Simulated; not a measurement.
A set of 12 reactions (bond dissociation), with CCSD(T)/CBS values in kJ/mol:

```csv
reaction,ΔE
`C[Si](N)(N)F` → F• + `C[Si](N)N`•,701.4
`CCC(C)C(=O)OC` → `CO[C]=O`• + `C[CH]CC`•,410.4
`[SiH3][O][InH][SeH]` → `[SiH3][O][InH]`• + `[SeH]`•,317.5
`C[SiH](N)[InH2]` → `[InH2]`• + `C[SiH]N`•,272.3
`FC(F)[O][GeH3]` → `[GeH3]`• + `[O]C(F)F`•,449.4
`[SiH3]C[SiH2][GaH2]` → `[GaH2]`• + `[SiH2]C[SiH3]`•,322.7
`C[O][Al]([CH3])[NH2]` → `[CH3][Al][NH2]`• + `C[O]`•,510.7
`[SiH3]BS` → `[BH]S`• + `[SiH3]`•,378.5
`C[CH2][Al]([CH3])[Cl]` → `C[CH2][Al][Cl]`• + `[CH3]`•,360.6
`C[O][Al]([CH3])[NH2]` → `C[O][Al][NH2]`• + `[CH3]`•,368.5
`[Cl][GeH2][GeH2][Cl]` → 2 `[Cl][GeH2]`•,311.0
`[CH3][GeH2][SiH2]N` → `[CH3][GeH2]`• + `N[SiH2]`•,316.8
```

Calculated with an electronic-structure code (gas phase, PBE0-D4/def2-TZVP geometries, no zero-point term in ΔE). CBS: MP2 limit from def2 TZ/QZ plus the TZ coupled-cluster correction, frozen cores. This one scheme is used for every species, atoms too. Functionals use def2-TZVPP. B3LYP here is the variant with VWN-RPA as its local correlation; programs differ in this. Open shells (•) are unrestricted, without spin–orbit coupling. Spin–orbit coupling would lower the free atoms: a little for F. Elements past krypton have def2 core potentials. Bonds to Ga, Ge, In, Se are less sure, by a few kJ/mol each and by 10 to 20 or more in all where they break to atoms, as the def2 sets lack core-valence functions. Scalar relativity is left out up to krypton. One conformer a species, not always the lowest.

Problem. Give the mean, mean absolute and largest difference (level minus CCSD(T)/CBS, kJ/mol) for: r2SCAN-D4, PBE0-D4, B3LYP-D4, ωB97X-V, PBE, r2SCAN, PBE0, HF/def2-TZVPP, MP2/def2-TZVPP, CCSD/def2-TZVPP, MP2/def2-QZVPP, SCS-MP2/def2-QZVPP, MP2/CBS(def2), CCSD/CBS(def2). (An estimate is asked.)

Solution. Computed: 
```csv
level,mean,mean absolute,largest
r2SCAN-D4,-32.9,32.9,-42.1
PBE0-D4,-23.3,23.3,-40.3
B3LYP-D4,-28.7,28.7,-37.1
ωB97X-V,-5.8,8.1,-15.9
PBE,-32.8,32.8,-50.9
r2SCAN,-35.1,35.1,-46.2
PBE0,-30.2,30.2,-46.1
HF/def2-TZVPP,-121.7,121.7,-163.5
MP2/def2-TZVPP,2.7,9.0,21.9
CCSD/def2-TZVPP,-20.6,20.6,-28.9
MP2/def2-QZVPP,9.7,10.7,29.8
SCS-MP2/def2-QZVPP,4.5,7.1,19.2
MP2/CBS(def2),15.3,15.3,35.7
CCSD/CBS(def2),-8.0,8.0,-10.6
```

The largest T1 diagnostic in the set is 0.020, for `CO[C]=O`• (customary mark 0.045).

CCSD(T)/CBS is a level of theory with its own doubt, and the functionals carry their triple-zeta basis error, so these figures describe this set and don't rank the functionals.

Wall-clock times of runs on species here (2 to 20 atoms): PBE0-D4/def2-TZVPP single point (32 runs), 0.35 to 8 s each on 2 to 4 threads, plus one NVIDIA H100 GPU for one of the runs; wB97X-V/def2-TZVPP single point (32 runs), 1.1 to 16 s each on 2 to 4 threads, plus one NVIDIA H100 GPU for one of the runs; CCSD(T)/def2-QZVPP single point (8 runs), 8 to 26 s each on 2 threads, plus one NVIDIA H100 GPU for 2 of the runs; PBE0-D4/def2-TZVP vibrational analysis (29 runs), 3.1 s to 5.2 min each on 2 to 4 threads. They ran on various AMD EPYC, Arm Neoverse and Intel Xeon processors (where recorded). Some hosts and some GPUs were shared, so the times are rough. The program was a development build.
